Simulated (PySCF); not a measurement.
Geometry (Å), atoms numbered from 1 in this order:
```xyz
17

Zr   -1.286   -1.284    0.011
Cl   -0.908   -0.899    2.380
Cl   -0.914   -0.920   -2.361
N     1.082   -0.890    0.006
C     1.442    0.487   -0.349
C     0.491    1.446    0.338
N    -0.889    1.083    0.001
H     1.385   -1.115    0.956
H     1.525   -1.559   -0.623
H     2.485    0.729   -0.083
H     1.344    0.580   -1.442
H     0.596    1.361    1.430
H     0.731    2.485    0.057
H    -1.130    1.382   -0.946
H    -1.553    1.521    0.640
Cl   -3.606   -0.796    0.016
Cl   -0.823   -3.609    0.030
```

Geometry: PBE0-D3(BJ)/def2-SVP; GIAO shifts from PySCF 2.14, gas phase, scalar relativity only through the core potential, averaged over equivalent atoms.

At PBE0/pcSseg-1 (def2-TZVP on Zr) (244 basis functions, 84 s wall time on 1 thread of an Arm Neoverse V2, shared host):
```tsv
atoms	δ (ppm)
Cl16/Cl17	511.9
Cl2/Cl3	378.2
N4/N7	61.8
C5/C6	44.1
H10/H11/H12/H13	3.11
H8/H9/H14/H15	2.51
```

δ = σ(ref) − σ, references computed at the same level: 35Cl (943.27 ppm) vs HCl; 15N (265.67 ppm) against NH3; 13C (184.41 ppm) and 1H (31.27 ppm) against TMS.

**Question.** Estimate the result of repeating the calculation with wB97X-D/pcSseg-1 (def2-TZVP on Zr).

**Answer.** 
| atoms | δ at wB97X-D/pcSseg-1 (def2-TZVP on Zr) | change |
| --- | --- | --- |
| Cl16/Cl17 | 480.5 | -31.4 |
| Cl2/Cl3 | 340.9 | -37.3 |
| N4/N7 | 57.5 | -4.3 |
| C5/C6 | 43.8 | -0.3 |
| H10/H11/H12/H13 | 3.05 | -0.06 |
| H8/H9/H14/H15 | 2.43 | -0.08 |

Chemical shifts δ = σref − σ; HCl for 35Cl (939.37 ppm); 15N (263.98 ppm) against NH3; 13C (184.54 ppm), 1H (31.38 ppm) vs TMS, all at this level.

The largest change is at Cl2/Cl3 (chlorine bonded to Zr). Cost: 244 basis functions, 87 s wall time on 1 thread of an Arm Neoverse V2, shared host.

Zr is described by an effective core potential, so it has no shielding of its own here; spin–orbit effects on the atoms bonded to it, which can be large, are absent, and the values of these neighbours are rough. Experimental scales use liquid or dissolved standards, which lie at an offset from isolated NH3 (liquid NH3: subtract about 20 ppm).
